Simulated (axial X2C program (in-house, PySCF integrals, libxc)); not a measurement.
# Outer orbitals of FrH⁺ at 3.590 Å, PBE0

Calculated with an in-house all-electron X2C program for linear molecules (integrals from PySCF). Spin-free means the one-electron spin-free X2C Hamiltonian; two-component (2c) means X2C with spin–orbit coupling and atomic mean-field two-electron Coulomb and Gaunt terms, so the difference of the two also holds small scalar two-electron terms. Basis: Fr dyall-cv3z [16s18p12d6f1g], H dyall-v3z [6s2p1d] (cores contracted in-house); Gaussian nuclei, density fitting, unrestricted open shells. Masses: Fr 223.020 u, H 1.008 u.

The distance is close to the 2c PBE0 minimum; the highest filled and lowest empty levels are listed.

Spin-free orbitals, state M_S = 1/2, Λ = 0 (beyond evenly filled blocks: σα) (Löwdin shares):

```csv
symmetry,occupied,ε (eV),atomic character
σα,yes,-18.79,100% Fr p
π-α,yes,-18.78,100% Fr p
π+α,yes,-18.78,100% Fr p
π-β,yes,-18.77,100% Fr p
π+β,yes,-18.77,100% Fr p
σβ,yes,-18.77,100% Fr p
σα,yes,-13.18,"92% H s, 3% Fr p, 3% Fr d"
σβ,no,-5.29,"95% Fr s, 4% H s"
σα,no,-5.15,97% Fr s
σβ,no,-3.53,"70% Fr d, 16% H s, 12% Fr p"
π-α,no,-3.37,"94% Fr d, 6% Fr p"
π+α,no,-3.37,"94% Fr d, 6% Fr p"
```

Spinors with spin–orbit coupling (state Ω = 1/2):

```csv
ω,occupied,ε (eV),atomic character,λ mixture
1/2,yes,-22.15,100% Fr p,"67% π, 33% σ"
-1/2,yes,-22.14,100% Fr p,"67% π, 33% σ"
1/2,yes,-17.43,100% Fr p,"67% σ, 33% π"
3/2,yes,-17.42,100% Fr p,100% π
-3/2,yes,-17.42,100% Fr p,100% π
-1/2,yes,-17.41,100% Fr p,"67% σ, 33% π"
1/2,yes,-13.18,"92% H s, 3% Fr p, 3% Fr d",100% σ
-1/2,no,-5.33,"94% Fr s, 5% H s",100% σ
1/2,no,-5.18,97% Fr s,100% σ
-1/2,no,-3.65,"59% Fr d, 22% Fr p, 16% H s","87% σ, 13% π"
3/2,no,-3.41,98% Fr d,"65% π, 35% δ"
-1/2,no,-3.41,"91% Fr d, 6% Fr p, 2% H s","90% π, 10% σ"
```

Problem. How does the gap between the highest filled and lowest empty level change from the spin-free to the 2c table?

Solution. From 7.89 to 7.85 eV at PBE0, a change of -0.04 eV.

Mulliken charges and populations of the two-component result (they depend on the basis, above all on diffuse functions):

Fr 0.98 e (s 12.01 p 30.01 d 30.01 f 14.00), H 0.02 e (s 0.97). ⟨Lz⟩ = 0.00 ħ and ⟨Sz⟩ = 0.50 ħ (0.01 and 0.49 on the two atoms), which add up to Ω.

The state is a single determinant with fixed occupations, the lowest that a limited PBE0 search found. Density functionals use the spin component along the axis (collinear). Under one Hamiltonian the search converged a single determinant, so lower ones may well exist.

Time and hardware: 3 timed runs behind this (inputs of 2 atoms) needed 4.5 to 24 s of wall time each, on one thread of AMD EPYC 7B13 (Zen 3). The hosts were shared, so the times are rough.
